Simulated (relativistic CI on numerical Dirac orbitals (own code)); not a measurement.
Line list: Electric-dipole lines, Sg⁴⁵⁺

Computed by Dirac-Coulomb-Breit CI, KLI orbitals optimised for each configuration, QED by a radiative potential, unscaled Slater integrals (own radial code, finite nucleus).

CI space (outside the closed core [Kr]): 4d10 4f14 5s, 4d10 4f14 5p, 4d10 4f14 5d, 4d10 4f13 5s2, 4d10 4f14 5f, 4d10 4f14 5g, 4d10 4f13 5s 5p, 4d10 4f14 6s, 4d10 4f13 5s 5d, 4d9 4f14 5s2, 4d10 4f14 6p, 4d10 4f13 5s 5f, 4d10 4f14 6d, 4d9 4f14 5s 5p, 4d10 4f13 5s 6s, 4d10 4f14 6f, 4d10 4f13 5s 5g. Double excitations out of closed p, d and f shells are left out; levels of such configurations are missing from the list, as are those of other unlisted configurations, and high levels can miss mixing partners.

```tsv
λ vac (Å)	Lower	Upper	A (s⁻¹)	log gf	S velocity/length
10.085	4d10 4f14 5s 2S_1/2 [1]	4d10 4f13 5s 5g 2P°_3/2 [219]	2.44e+14	1.17	0.90
10.089	4d10 4f14 5s 2S_1/2 [1]	4d10 4f13 5s 5g 2P°_1/2 [218]	2.45e+14	0.87	0.90
22.720	4d10 4f13 5s2 2F°_5/2 [5]	4d9 4f14 5s2 2D_3/2 [81]	7.32e+12	0.36	0.92
25.949	4d10 4f13 5s2 2F°_7/2 [4]	4d9 4f14 5s2 2D_5/2 [57]	5.12e+12	0.49	0.91
26.011	4d10 4f13 5s 5p 4D_7/2 [6]	4d9 4f14 5s 5p 4D°_5/2 [78]	5.05e+12	0.49	0.88
26.031	4d10 4f13 5s 5p 2G_9/2 [7]	4d9 4f14 5s 5p 2F°_7/2 [79]	4.43e+12	0.56	0.87
26.060	4d10 4f13 5s 5p 4G_11/2 [16]	4d9 4f14 5s 5p 4F°_9/2 [140]	4.09e+12	0.62	0.90
35.110	4d10 4f13 5s 5p 4D_7/2 [6]	4d10 4f13 5s 5d 4F°_7/2 [37]	2.21e+12	0.51	0.99
35.234	4d10 4f13 5s 5p 4D_7/2 [6]	4d10 4f13 5s 5d 2H°_9/2 [35]	1.91e+12	0.55	0.98
35.367	4d10 4f13 5s 5p 4G_5/2 [11]	4d10 4f13 5s 5d 4H°_7/2 [43]	2.57e+12	0.59	0.98
35.483	4d10 4f13 5s 5p 2G_9/2 [7]	4d10 4f13 5s 5d 2G°_9/2 [40]	1.51e+12	0.45	1.02
35.497	4d10 4f13 5s 5p 2G_7/2 [8]	4d10 4f13 5s 5d 2G°_9/2 [40]	1.61e+12	0.48	1.00
35.742	4d10 4f13 5s 5p 2G_7/2 [12]	4d10 4f13 5s 5d 2H°_9/2 [48]	3.22e+12	0.79	1.01
35.773	4d10 4f13 5s 5p 2G_9/2 [7]	4d10 4f13 5s 5d 2H°_11/2 [38]	3.25e+12	0.87	1.01
36.095	4d10 4f14 5p 2P°_1/2 [2]	4d10 4f14 5d 2D_3/2 [10]	3.20e+12	0.40	0.99
41.339	4d10 4f13 5s2 2F°_7/2 [4]	4d10 4f13 5s 5p 2F_7/2 [23]	2.96e+12	0.78	0.91
41.361	4d10 4f13 5s2 2F°_5/2 [5]	4d10 4f13 5s 5p 2F_5/2 [31]	2.96e+12	0.66	0.91
41.675	4d10 4f13 5s2 2F°_5/2 [5]	4d10 4f13 5s 5p 2G_7/2 [30]	2.82e+12	0.77	0.95
41.726	4d10 4f13 5s2 2F°_7/2 [4]	4d10 4f13 5s 5p 2G_9/2 [22]	2.83e+12	0.87	0.95
41.854	4d10 4f13 5s2 2F°_7/2 [4]	4d10 4f13 5s 5p 2D_5/2 [21]	2.58e+12	0.61	0.87
41.915	4d10 4f13 5s2 2F°_5/2 [5]	4d10 4f13 5s 5p 2D_3/2 [29]	2.63e+12	0.44	0.87
42.508	4d10 4f14 5s 2S_1/2 [1]	4d10 4f14 5p 2P°_3/2 [3]	1.83e+12	0.30	0.84
56.792	4d10 4f14 5d 2D_3/2 [10]	4d10 4f14 5f 2F°_5/2 [32]	1.22e+12	0.55	1.00
56.895	4d10 4f13 5s 5d 2H°_11/2 [38]	4d10 4f13 5s 5f 4I_13/2 [88]	1.20e+12	0.91	1.00
64.141	4d10 4f14 5d 2D_5/2 [15]	4d10 4f14 5f 2F°_7/2 [33]	9.57e+11	0.67	1.00
64.882	4d10 4f13 5s 5p 4F_9/2 [20]	4d10 4f13 5s 5d 4G°_11/2 [54]	6.64e+11	0.70	0.95
64.966	4d10 4f13 5s 5p 4G_11/2 [16]	4d10 4f13 5s 5d 4H°_13/2 [50]	8.18e+11	0.86	0.95
64.975	4d10 4f13 5s 5p 2G_9/2 [26]	4d10 4f13 5s 5d 2H°_11/2 [66]	8.16e+11	0.79	0.95
66.764	4d10 4f14 5p 2P°_3/2 [3]	4d10 4f14 5d 2D_5/2 [15]	7.62e+11	0.48	0.99
67.934	4d10 4f13 5s 5p 2G_9/2 [22]	4d10 4f13 5s 5d 2H°_11/2 [59]	6.38e+11	0.72	1.04
```

Terms are leading LS components. Brackets give the number of a level in order of energy, since labels repeat. The list gives strong lines, with weight on those to low levels. Levels whose partners in the same complex of configurations lie outside the list can be far off, and so can their lines. Rates are taken at the computed energies, electric ones in the length gauge. A velocity-to-length ratio far from 1 marks an uncertain rate.

At this charge energies of transitions that change n are usually good to better than 1 %, and those within a shell (Δn = 0) to a few per cent.

LS names give the leading component of a level, which can be under half, so a name can repeat, a term be missing and a line seem to break the LS rules.

The calculation behind this took 2 s of wall time on one thread of Arm Neoverse N1. The host was shared with other jobs, which can slow a run.
